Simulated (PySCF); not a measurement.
Species: zinc hydride isocyanide, CHNZn (singlet state).
SMILES: `[C-]#[N+][ZnH]`

The closed-shell ground state was solved at several levels (PySCF, density fitting, gas phase, non-relativistic). Isolated species at its PBE0-D3(BJ)/def2-SVP geometry, gas phase.

| level | basis functions | HOMO (eV) | LUMO (eV) | gap (eV) | dipole (D) |
| --- | --- | --- | --- | --- | --- |
| CAM-B3LYP/def2-SVPD | 82 | -9.84 | -0.37 | 9.47 | 3.78 |
| B3LYP/pcJ-1 (pcSseg-1 on Zn) | 109 | -7.95 | -0.50 | 7.45 | 3.64 |
| PBE0/pcSseg-1 | 84 | -8.24 | -0.17 | 8.07 | 3.67 |

Problem. What might CAM-B3LYP/pcSseg-2 (159 basis functions) give for the same quantities?

Solution. HOMO -9.96 eV, LUMO 0.57 eV, gap 10.53 eV, dipole 3.75 D.

Problem. Over all these levels, which gives the widest orbital gap and which the narrowest?

Solution. CAM-B3LYP/pcSseg-2 (range-separated hybrid) has the widest, 10.53 eV, and B3LYP/pcJ-1 (pcSseg-1 on Zn) (global hybrid, 20 % exact exchange) the narrowest, 7.45 eV. Functional and basis both differ between the two, so the spread mixes both effects.

Problem. How far do the dipole and the HOMO energy spread over the levels?

Solution. The dipole runs from 3.64 to 3.78 D (mean 3.71 D) and the HOMO from -9.96 to -7.95 eV.

Time and hardware: 4 timed runs behind this (inputs of 4 atoms) took 4.1 to 11 s of wall time each, on one thread of Arm Neoverse V1. For example: PBE0/pcSseg-1 NMR shielding, 5.5 s; CAM-B3LYP/pcSseg-2 NMR shielding, 8.3 s; TDDFT CAM-B3LYP/def2-SVPD, 11 s. This isn't a like-for-like benchmark. The hosts were shared, so the times are rough.
